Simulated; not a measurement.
All-electron atom: Fr I in [Rn] 7s1. Method: scalar-relativistic Kohn-Sham, r2SCAN, spin-unpolarised, spherical densities, finite nucleus; meta-GGA in the generalised Kohn-Sham scheme; Fermi nuclear charge, rms radius 5.6951 fm; computed with a radial shooting solver on a logarithmic mesh with Libxc functionals.

Local quantities along the radius. ELF = 1/(1 + alpha^2) is the electron localisation function; alpha = (tau - tau_W)/tau_unif compares the Pauli kinetic energy density with that of the uniform gas; -r V(r) is the screened charge that the Kohn-Sham potential presents (atomic units). tau is taken from the large components.

| r (bohr) | ELF | alpha | -r V(r) |
|---|---|---|---|
| 0.001141 | 0.999 | 0.02292 | 86.39 |
| 0.001349 | 0.999 | 0.02466 | 86.27 |
| 0.001596 | 0.999 | 0.02688 | 86.12 |
| 0.001888 | 0.999 | 0.02973 | 85.94 |
| 0.002233 | 0.999 | 0.03344 | 85.74 |
| 0.002663 | 0.999 | 0.03862 | 85.49 |
| 0.00315 | 0.998 | 0.04533 | 85.20 |
| 0.003727 | 0.997 | 0.05460 | 84.87 |
| 0.004409 | 0.995 | 0.06772 | 84.48 |
| 0.005215 | 0.993 | 0.08683 | 84.03 |
| 0.006169 | 0.987 | 0.1155 | 83.50 |
| 0.007356 | 0.974 | 0.1628 | 82.86 |
| 0.008702 | 0.947 | 0.2357 | 82.16 |
| 0.01029 | 0.888 | 0.3543 | 81.36 |
| 0.01218 | 0.771 | 0.5449 | 80.40 |
| 0.0144 | 0.594 | 0.8276 | 79.26 |
| 0.01704 | 0.424 | 1.165 | 77.98 |
| 0.02032 | 0.338 | 1.400 | 76.56 |
| 0.02404 | 0.362 | 1.328 | 75.00 |
| 0.02843 | 0.478 | 1.044 | 73.26 |
| 0.03363 | 0.628 | 0.7703 | 71.35 |
| 0.03979 | 0.725 | 0.6162 | 69.17 |
| 0.04744 | 0.736 | 0.5989 | 66.61 |
| 0.05612 | 0.645 | 0.7414 | 63.90 |
| 0.06639 | 0.470 | 1.062 | 60.90 |
| 0.07853 | 0.352 | 1.355 | 57.69 |
| 0.0929 | 0.405 | 1.211 | 54.37 |
| 0.1099 | 0.581 | 0.8491 | 50.93 |
| 0.131 | 0.704 | 0.6485 | 47.04 |
| 0.155 | 0.667 | 0.7058 | 43.09 |
| 0.1834 | 0.454 | 1.098 | 38.96 |
| 0.2169 | 0.293 | 1.552 | 34.76 |
| 0.2566 | 0.418 | 1.179 | 30.96 |
| 0.3035 | 0.648 | 0.7364 | 27.13 |
| 0.362 | 0.718 | 0.6270 | 23.20 |
| 0.4282 | 0.617 | 0.7875 | 19.66 |
| 0.5065 | 0.397 | 1.233 | 16.45 |
| 0.5992 | 0.319 | 1.461 | 13.80 |
| 0.7088 | 0.501 | 0.9976 | 11.49 |
| 0.8452 | 0.661 | 0.7164 | 9.291 |
| 0.9998 | 0.611 | 0.7985 | 7.447 |
| 1.183 | 0.443 | 1.121 | 5.820 |
| 1.399 | 0.352 | 1.357 | 4.573 |
| 1.655 | 0.460 | 1.083 | 3.643 |
| 1.958 | 0.651 | 0.7314 | 2.868 |
| 2.334 | 0.726 | 0.6137 | 2.231 |
| 2.762 | 0.641 | 0.7489 | 1.744 |
| 3.267 | 0.377 | 1.284 | 1.177 |
| 3.864 | 0.117 | 2.745 | 0.8397 |
| 4.571 | 0.071 | 3.609 | 0.7935 |
| 5.407 | 0.269 | 1.647 | 1.018 |
| 6.448 | 0.760 | 0.5618 | 0.6838 |
| 7.628 | 0.965 | 0.1913 | 0.6018 |
| 9.023 | 0.996 | 0.06558 | 0.4738 |
| 10.67 | 0.999 | 0.02379 | 0.2701 |
| 12.63 | 1.000 | 0.009460 | -0.05617 |
| 14.94 | 1.000 | 0.004221 | -0.4452 |

On this mesh the ELF has minima near r = 0.020, 0.079, 0.22, 0.60, 1.4, 4.6 bohr, which separate the shells, and maxima near 0.047 (0.74), 0.13 (0.70), 0.36 (0.72), 0.85 (0.66), 2.3 (0.73).

Time and hardware: the calculation behind this needed 0.16 s on one thread of Arm Neoverse V2. The host was shared with other jobs, which can slow a run.
